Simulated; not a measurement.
La+, configuration [Xe] 5d(up 1.5, down 0.5) (fractional occupations, a model configuration). All-electron calculation, scalar-relativistic Kohn-Sham, r2SCAN, spin-polarised, spherical densities, finite nucleus; meta-GGA in the generalised Kohn-Sham scheme; Fermi nuclear charge, rms radius 4.855 fm. Program: a radial shooting solver on a logarithmic mesh with Libxc functionals.

Unscreened Slater integrals over Kohn-Sham orbitals (cm^-1). They are taken over the spin-up orbitals.

F0(5d,5d): 69505
F2(5d,5d): 35452
F4(5d,5d): 23161
F0(5d,5p): 82498
F2(5d,5p): 38210
G1(5d,5p): 43463
G3(5d,5p): 26725
F0(5d,5s): 85318
G2(5d,5s): 26747
F0(5p,5p): 108270
F2(5p,5p): 58392
F0(5p,5s): 115620
G1(5p,5s): 77495
F0(5s,5s): 125160

Derived for the open shells (J is the average intra-shell exchange parameter used in DFT+U). 5d: Racah B = F2/49 - 5 F4/441 = 460.9 cm^-1, C = 35 F4/441 = 1838 cm^-1, C/B = 3.99, F4/F2 = 0.653, J = (F2 + F4)/14 = 4187 cm^-1.

Timing: the calculation behind this needed 0.26 s of wall time on one thread (processor not recorded).
